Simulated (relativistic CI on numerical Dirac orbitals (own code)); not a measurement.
## Energy levels of Pu³⁵⁺

These numbers are calculated, not measured: Dirac-Coulomb-Breit CI, KLI orbitals optimised for each configuration, QED by a radiative potential, unscaled Slater integrals (own radial code, finite nucleus).

CI space (outside the closed core [Ar] 3d10): 4s2 4p6 4d10 4f13, 4s2 4p6 4d10 4f12 5s, 4s2 4p6 4d9 4f14, 4s2 4p6 4d10 4f11 5s2, 4s2 4p6 4d10 4f12 5p, 4s2 4p6 4d10 4f11 5s 5p, 4s2 4p5 4d10 4f14, 4s2 4p6 4d10 4f12 5d, 4s2 4p6 4d10 4f11 5p2, 4s2 4p6 4d10 4f11 5s 5d, 4s2 4p6 4d9 4f13 5s, 4s2 4p6 4d9 4f12 5s2, 4s2 4p6 4d10 4f11 5p 5d, 4s2 4p6 4d10 4f12 5f, 4s 4p6 4d10 4f14, 4s2 4p6 4d9 4f12 5s 5p, 4s2 4p6 4d9 4f13 5p, 4s2 4p6 4d8 4f14 5s, 4s2 4p6 4d10 4f12 6s, 4s2 4p6 4d10 4f11 5d2, 4s2 4p6 4d10 4f12 5g, 4s2 4p6 4d10 4f12 6p, 4s2 4p6 4d9 4f12 5p2, 4s2 4p6 4d8 4f14 5p, 4s2 4p6 4d8 4f13 5s2, 4s2 4p6 4d10 4f12 6d, 4s2 4p6 4d9 4f13 5d, 4s2 4p5 4d10 4f12 5s2, 4s2 4p6 4d8 4f14 5d, 4s2 4p5 4d10 4f13 5s, 4s2 4p6 4d10 4f12 7s, 4s2 4p5 4d9 4f14 5s, 4s2 4p6 4d9 4f13 6s. Levels of other configurations are missing.

```csv
No.,Configuration,Term,J,E (eV),%,Landé g,jj configuration (%)
41,4s2 4p6 4d10 4f12 5p,4G°,5/2,291.535,27,1.056,4f5/2^5 4f7/2^7 5p1/2 (90)
42,4s2 4p6 4d10 4f12 5p,2K°,13/2,292.762,71,0.972,4f5/2^5 4f7/2^7 5p1/2 (97)
43,4s2 4p6 4d10 4f12 5p,2H°,11/2,293.288,63,1.036,4f5/2^5 4f7/2^7 5p1/2 (97)
44,4s2 4p6 4d10 4f12 5p,4P°,1/2,293.845,53,1.798,4f5/2^5 4f7/2^7 5p1/2 (100)
45,4s2 4p6 4d10 4f12 5p,4D°,3/2,295.435,47,1.247,4f5/2^5 4f7/2^7 5p1/2 (99)
46,4s2 4p6 4d10 4f12 5p,4I°,9/2,297.290,48,0.845,4f5/2^4 4f7/2^8 5p1/2 (99)
47,4s2 4p6 4d10 4f12 5p,2G°,7/2,299.227,41,0.895,4f5/2^4 4f7/2^8 5p1/2 (99)
48,4s2 4p6 4d10 4f12 5p,2F°,5/2,303.102,44,0.927,4f5/2^4 4f7/2^8 5p1/2 (93)
49,4s2 4p6 4d10 4f12 5p,2D°,3/2,304.119,39,1.030,4f5/2^4 4f7/2^8 5p1/2 (94)
50,4s2 4p6 4d10 4f12 5p,2P°,1/2,316.146,74,0.660,4f5/2^4 4f7/2^8 5p1/2 (94)
51,4s2 4p6 4d10 4f12 5p,4I°,15/2,359.274,95,1.189,4f7/2^6 5p3/2 (97)
52,4s2 4p6 4d10 4f12 5p,2G°,9/2,360.483,61,1.119,4f7/2^6 5p3/2 (96)
53,4s2 4p6 4d10 4f12 5p,4G°,11/2,360.569,47,1.170,4f7/2^6 5p3/2 (97)
54,4s2 4p6 4d10 4f12 5p,2G°,9/2,362.256,45,1.172,4f7/2^6 5p3/2 (99)
55,4s2 4p6 4d10 4f12 5p,4H°,13/2,362.447,67,1.174,4f7/2^6 5p3/2 (97)
56,4s2 4p6 4d10 4f12 5p,2F°,7/2,362.558,48,1.148,4f7/2^6 5p3/2 (98)
57,4s2 4p6 4d10 4f12 5p,2F°,5/2,363.077,42,1.021,4f7/2^6 5p3/2 (98)
58,4s2 4p6 4d10 4f12 5p,4G°,11/2,363.909,46,1.164,4f7/2^6 5p3/2 (97)
59,4s2 4p6 4d10 4f12 5p,2D°,5/2,367.084,48,1.148,4f7/2^6 5p3/2 (96)
60,4s2 4p6 4d10 4f12 5p,2P°,3/2,368.088,41,1.118,4f7/2^6 5p3/2 (93)
61,4s2 4p6 4d10 4f12 5p,2F°,7/2,369.659,50,1.151,4f7/2^6 5p3/2 (93)
62,4s2 4p6 4d10 4f12 5p,2P°,1/2,370.373,56,0.653,4f7/2^6 5p3/2 (93)
63,4s2 4p6 4d10 4f12 5p,4G°,7/2,371.821,57,1.004,4f5/2^5 4f7/2^7 5p3/2 (98)
64,4s2 4p6 4d10 4f12 5p,4I°,13/2,372.498,69,1.098,4f5/2^5 4f7/2^7 5p3/2 (100)
65,4s2 4p6 4d10 4f12 5p,4G°,9/2,373.228,40,1.058,4f5/2^5 4f7/2^7 5p3/2 (98)
66,4s2 4p6 4d9 4f14,2D,5/2,373.660,100,1.194,4d5/2^5 (100)
67,4s2 4p6 4d10 4f12 5p,4H°,11/2,374.792,36,1.103,4f5/2^5 4f7/2^7 5p3/2 (99)
68,4s2 4p6 4d10 4f12 5p,4G°,5/2,375.057,32,0.988,4f5/2^5 4f7/2^7 5p3/2 (94)
69,4s2 4p6 4d10 4f12 5p,2I°,11/2,375.369,37,1.071,4f5/2^5 4f7/2^7 5p3/2 (99)
70,4s2 4p6 4d10 4f12 5p,2F°,5/2,375.447,36,1.055,4f5/2^5 4f7/2^7 5p3/2 (98)
71,4s2 4p6 4d10 4f12 5p,2G°,7/2,375.479,37,1.039,4f5/2^5 4f7/2^7 5p3/2 (97)
72,4s2 4p6 4d10 4f12 5p,4F°,7/2,375.713,35,1.082,4f5/2^5 4f7/2^7 5p3/2 (99)
73,4s2 4p6 4d10 4f12 5p,2H°,9/2,375.742,31,1.073,4f5/2^5 4f7/2^7 5p3/2 (99)
74,4s2 4p6 4d10 4f12 5p,2D°,3/2,376.859,52,0.847,4f5/2^5 4f7/2^7 5p3/2 (97)
75,4s2 4p6 4d10 4f12 5p,4G°,9/2,377.316,51,1.113,4f5/2^5 4f7/2^7 5p3/2 (100)
76,4s2 4p6 4d10 4f12 5p,2P°,3/2,378.461,32,1.340,4f7/2^6 5p3/2 (91)
77,4s2 4p6 4d10 4f12 5p,4P°,5/2,379.888,43,1.232,4f5/2^5 4f7/2^7 5p3/2 (94)
78,4s2 4p6 4d10 4f12 5p,2H°,9/2,380.432,88,0.919,4f5/2^5 4f7/2^7 5p3/2 (97)
79,4s2 4p6 4d10 4f12 5p,2K°,15/2,380.927,95,1.068,4f5/2^5 4f7/2^7 5p3/2 (97)
80,4s2 4p6 4d10 4f12 5p,2P°,1/2,380.932,49,0.504,4f5/2^5 4f7/2^7 5p3/2 (86)
81,4s2 4p6 4d10 4f12 5p,4D°,3/2,381.561,31,1.137,4f5/2^5 4f7/2^7 5p3/2 (87)
82,4s2 4p6 4d10 4f12 5p,4D°,7/2,382.173,51,1.185,4f5/2^5 4f7/2^7 5p3/2 (89)
83,4s2 4p6 4d10 4f12 5p,2I°,11/2,384.818,63,0.981,4f5/2^5 4f7/2^7 5p3/2 (93)
84,4s2 4p6 4d10 4f12 5p,2S°,1/2,385.399,38,1.648,4f5/2^5 4f7/2^7 5p3/2 (97)
85,4s2 4p6 4d10 4f12 5p,4D°,5/2,385.638,33,1.097,4f5/2^5 4f7/2^7 5p3/2 (59)
```

Energies count from the lowest computed level; ° marks odd parity. Filled j subshells are mostly left out of the jj labels.

The mean weight of the leading LS term, summed over parents, in these 45 levels is 51 %, and that of the leading jj configuration (from the same eigenvectors) 95 %, so the LS labels are nominal.

At this charge energies of transitions that change n are usually good to better than 1 %, and those within a shell (Δn = 0) to a few per cent. Terms inside the open d or f shell come out too wide with unscaled integrals, by 10 to 20 % near the neutral atom and by less at high charge.

LS names give the leading component of a level, which can be under half, so a name can repeat, a term be missing and a line seem to break the LS rules.

Time and hardware: the calculation behind this took 27 s on one thread (processor not recorded).
